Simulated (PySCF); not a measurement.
Cost against size for one kind of job: GIAO PBE0/pcSseg-1 NMR shielding, non-relativistic, gas phase in PySCF 2.14.0, density-fitted response routines; work: shieldings, charges and field gradients. Hardware: Arm Neoverse N1, one thread, no GPU, on a shared host. Times come from a shared host and carry two figures at best. Peak memory is the resident size of the whole Python process, interpreter and libraries included.

```tsv
species (SMILES)	atoms	electrons	basis functions	SCF cycles	wall time	peak memory
BCCC	13	32	113	12	15 s	0.51 GiB
[CH3][Ge@@H]([PH2])[CH2]F	13	76	156	11	35 s	0.68 GiB
CB(C)CC#CC=O	17	58	181	15	51 s	0.82 GiB
C#[C][Ga]([CH2]C)[NH]C	17	78	193	12	60 s	0.79 GiB
C=C[Si@@H](Cl)[SiH2]S[SiH3]	16	96	199	12	?	?
CC(=O)C[C@@](C)([SiH3])Cl	19	80	205	14	74 s	0.93 GiB
CS[Si@H](C[SiH3])[SiH2]Cl	18	98	209	12	74 s	0.93 GiB
C[C@@H]([Si@@H](F)Br)C(F)(F)F	14	108	209	12	?	?
CC#[N+][B@-](C)(Br)CC#N	17	92	217	13	?	?
```

Problem. Estimate the withheld figures.

Solution. `C=C[Si@@H](Cl)[SiH2]S[SiH3]`: 61 s, 0.90 GiB; `C[C@@H]([Si@@H](F)Br)C(F)(F)F`: 75 s, 1.0 GiB; `CC#[N+][B@-](C)(Br)CC#N`: 85 s, 0.97 GiB.

Problem. With all rows, how does the wall time grow with the number of basis functions N?

Solution. A straight line through log(time) against log(N) has slope 2.6 between N = 113 and 217, and the rows scatter about it by a factor of about 1.0 (standard error of the fit). This is a fit to these rows, whose iteration counts differ, not the method's formal scaling.
